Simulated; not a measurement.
Total energies of MnCl tetrapyrazinoporphyrazine (C₂₄H₈ClMnN₁₆) from the program at B3LYP-D4/def2-SVP, gas phase (1 Eh = 27.2114 eV = 2625.5 kJ/mol). The reference geometry is relaxed at PBE-D4/def2-SVP.

| state | geometry | energy (Eh) |
| --- | --- | --- |
| charge 0 quintet | reference | -3405.32035 |
| charge 1 sextet | reference | -3405.04668 |
| charge 0 triplet | relaxed at PBE-D4/def2-SVP | -3405.29777 |
| free C atom (triplet) | – | -37.81406 |
| free N atom (quartet) | – | -54.53778 |
| free H atom (doublet) | – | -0.50126 |
| free Mn atom (sextet) | – | -1150.84724 |
| free Cl atom (doublet) | – | -460.00600 |

B3LYP takes the VWN-RPA correlation. Single mean-field runs in def2-SVP are fitted with def2-universal-jkfit.

Other spin states of the ions weren't run at this level and may lie lower.

**Question.** Work out the vertical ionisation energy to the sextet.

**Answer.** E(charge 1 sextet) − E(charge 0 quintet) = -3405.04668 − (-3405.32035) = 0.27367 Eh = 7.45 eV. For comparison, −ε of the highest occupied level of the spin that leaves is 6.26 eV at this level, 1.19 eV less.

**Question.** Which of the charge 0 states is lowest, and how far above it are the others?

**Answer.** The quintet. triplet: -3405.29777 − (-3405.32035) = 0.02258 Eh = 59.3 kJ/mol.

**Question.** What is the binding energy per atom against free atoms?

**Answer.** Atoms: 24 × (-37.81406) + 16 × (-54.53778) + 8 × (-0.50126) + 1 × (-1150.84724) + 1 × (-460.00600) = -3395.00524 Eh. Binding: -3395.00524 − (-3405.32035) = 10.31511 Eh = 280.69 eV, or 5.61 eV for each of 50 atoms (no zero-point energy, no counterpoise term).

At B3LYP-D4/def2-SVP the charge 0 triplet is spin-contaminated (final ⟨S²⟩ up to 2.20, 2.00 for a pure state).

Cost: 3 timed runs behind this (B3LYP-D4/def2-SVP single point; inputs of 50 atoms) needed 9.5 to 16 s of wall time each, on one NVIDIA H100 GPU, with 2 threads of AMD EPYC 7R13. Launch command: `dft run in.yaml --threads 2 --pin off --events-out ev --progress --plain --max-ram 22528MiB --backend cuda --devices 0, --max-vram 18GiB`. The hosts and some GPUs were shared, and the program was a development build.
